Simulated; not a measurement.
Results of a calculation; reference values are marked as such.
Species: Md78+. Configuration: [Ar] 3d5.

Code: a radial shooting solver on a logarithmic mesh with Libxc functionals. Model: Dirac Kohn-Sham, relativistic LDA (MacDonald-Vosko exchange, VWN5 correlation), spin-unpolarised, spherical densities, finite nucleus; open shells fill j = l - 1/2 first; Fermi nuclear charge, rms radius 5.89 fm (estimated from 0.836 A^(1/3) + 0.57 fm).

Energy parts (eV):
| part | energy |
|---|---|
| total | -780648.31 |
| kinetic | 1051917.75 |
| electron-nucleus | -1912656.03 |
| Hartree | 86035.01 |
| exchange-correlation | -5945.04 |

Orbitals (lengths in bohr, moments of r in powers of bohr; <r^-3> diverges for s and p1/2):
orbital  occ.  eigenvalue (eV)  <r^-3>      <r>       <r^4>
1s1/2       2        -151000.3       -  0.01188   1.196e-07
2s1/2       2        -34315.53       -  0.04870  0.00001506
2p1/2       2        -33499.43       -  0.03883   8.289e-06
2p3/2       4        -27389.84   49910  0.05012  0.00001833
3s1/2       2        -13009.87       -   0.1234   0.0004634
3p1/2       2        -12671.66       -   0.1146   0.0003767
3p3/2       4        -11090.23   14350   0.1326   0.0006394
3d3/2       4        -10621.81    2618   0.1127   0.0003705
3d5/2       1        -10304.47    1906   0.1179   0.0004282
4s1/2       0        -6686.379       -   0.2381    0.005726
4p1/2       0        -6538.307       -   0.2312    0.005280
4p3/2       0        -5938.306    5718   0.2558    0.007765

The highest occupied level is 3d5/2 at -10304.5 eV. Summed over all electrons, <r^2> = 0.2452 bohr^2, which gives a Langevin (diamagnetic) susceptibility term of -0.194 x 10^-6 cm^3/mol. For comparison, the ionisation energy in NIST's Atomic Spectra Database is 10410 eV (theoretical). In exact Kohn-Sham theory the highest level is minus the ionisation energy, but local and semilocal functionals leave it too shallow, through self-interaction and a potential that decays too fast; potentials with the right tail come closer.

Beside tabulated values, note that spin-unpolarised runs miss the spin-polarisation part of the exchange energy of open shells.

The calculation behind this took 0.06 s (wall time) on one thread (processor not recorded).
